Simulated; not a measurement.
Family: full-size tin-oxo football cages [(RSn)12O14(OH)6]2+. Isolated molecules, 0 K electronic values unless said otherwise. Each species was relaxed from one start; no search for lower structures was made at this level. In the def2 sets, heavy atoms carry core potentials.

These are PBE-D3(BJ)/def2-SVP values and carry that method's errors.

```tsv
species	HOMO–LUMO gap (eV)	vertical electron affinity (Delta-SCF) (eV)
R = CH3	…	6.11
R = CH2=CH ([(CH2=CHSn)12O14(OH)6]2+)	3.42	6.15
R = C2H5 ([(C2H5Sn)12O14(OH)6]2+)	3.22	5.95
R = CF3 ([(CF3Sn)12O14(OH)6]2+)	…	7.70
R = CF3CH2 ([(CF3CH2Sn)12O14(OH)6]2+)	3.46	…
R = n-C4H9	3.17	5.76
```

### Question
Some entries are withheld; supply them.

### Answer

- R = CH3, HOMO–LUMO gap (eV): 3.53
- R = CF3 ([(CF3Sn)12O14(OH)6]2+), HOMO–LUMO gap (eV): 2.98
- R = CF3CH2 ([(CF3CH2Sn)12O14(OH)6]2+), vertical electron affinity (Delta-SCF) (eV): 6.92
